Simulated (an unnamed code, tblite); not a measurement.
Isomers of Te₅Pb₄ (singlet), found by a short tight-binding search and relaxed with PBE-D4/def2-SVP in the unnamed code.

In the def2 sets Pb, Te take a core potential; there is no spin–orbit coupling. The xTB rows come from tblite.

Other spin states weren't relaxed.

A:

Cartesian coordinates in Å:
```
Pb -0.497 -1.462 -1.089
Pb -1.152 3.282 -2.532
Pb -0.019 1.929 1.010
Pb 1.714 -2.008 2.138
Te 1.038 4.001 -0.861
Te -1.295 -2.451 1.705
Te 2.005 -0.047 -0.143
Te -2.301 1.082 -0.881
Te 0.507 -4.324 0.653
```

B:

```
atom    x (Å)    y (Å)    z (Å)
 Pb1  -0.5302  -1.4974  -2.2338
 Pb2  -2.3571   1.2638   0.1036
 Pb3   1.7495   1.6685  -1.1497
 Pb4   0.7140  -2.2932   1.6067
 Te5   0.9636   0.1647   3.2238
 Te6  -0.9456   1.5155  -2.6100
 Te7   2.1921  -1.2803  -0.8468
 Te8  -2.0238  -1.6969   0.4325
 Te9   0.2376   2.1553   1.4737
```

Estimate which lies lowest at each level, and how far above it the others are (eV).


```tsv
level	A	B
GFN1-xTB	2.01	0.00
GFN2-xTB	1.56	0.00
PBE-D4/def2-SVP	0.94	0.00
r2SCAN-D4/def2-SVP	0.91	0.00
PBE0-D4/def2-SVP	1.01	0.00
```
Point groups (tolerance 0.1 Å): A not assigned, B Cs. Lower isomers may exist.

The unnamed code was a development build.
